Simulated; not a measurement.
Reactions of `COCCOCCOC`.

Gas-phase electronic energies from the program, PBE0-D4/def2-TZVP geometries. CBS: MP2 limit from def2 TZ/QZ plus the TZ coupled-cluster correction, frozen cores. This one scheme is used for every species, atoms too. DFT in def2-TZVPP. Open shells (•) are unrestricted, without spin–orbit coupling. Spin–orbit coupling would lower the free atoms: a little for C, O. Elements past krypton have def2 core potentials. For I outer-core shells are correlated without core-valence functions, so the limit isn't a true one: a few kJ/mol of doubt a bond, and 10 to 20 or more in all where bonds break to atoms. One conformer a species, not always the lowest.

```csv
reaction,CCSD(T)/CBS(def2) (kcal/mol)
`COCCOCCOC` + HCl → `COCCCl` + `COCCO`,-7.1
`COCCOCCOC` + H₂ → `COCCOC` + `COC`,-11.7
`COCCOCCOC` + CH₃OH → `COCCOC` + `COCCO`,?
`COCCOCCOC` + H₂ → `CCOC` + `COCCO`,-27.4
`COCCOCCOC` → 6 C• + 14 H• + 3 O•,?
`COCCOCCOC` + HI → `COCI` + `COCCOC`,-1.2
`COCCOCCOC` + H–F → `COCCF` + `COCCO`,-0.7
`COCCOCCOC` + NH₃ → `COCN` + `COCCOC`,3.8
`COCCOCCOC` + `O[SiH3]` → `COC[SiH2]O` + `COCCOC`,?
`COCCOCCOC` + H–F → `COCF` + `COCCOC`,4.6
```

(1) Fill in the missing values. (Best estimate.)

Largest T1 diagnostic: 0.011, for `COC[SiH2]O`.

## Answers

(1) The calculation gave: `COCCOCCOC` + CH₃OH → `COCCOC` + `COCCO`: -4.8 kcal/mol; `COCCOCCOC` → 6 C• + 14 H• + 3 O•: +2153.8 kcal/mol; `COCCOCCOC` + `O[SiH3]` → `COC[SiH2]O` + `COCCOC`: -3.7 kcal/mol.

Wall-clock times of runs on species here (2 to 23 atoms): PBE0-D4/def2-TZVPP single point (18 runs), 0.05 to 5.5 s each on 2 to 5 threads, plus one NVIDIA H100 GPU for 2 of the runs; PBE0-D4/def2-TZVP vibrational analysis (14 runs), 0.15 s to 5.2 min each on 2 to 4 threads, plus one NVIDIA H100 GPU for one of the runs. They ran on various AMD EPYC and Arm Neoverse processors (where recorded). Some hosts and some GPUs were shared with other jobs. The program was a development build.
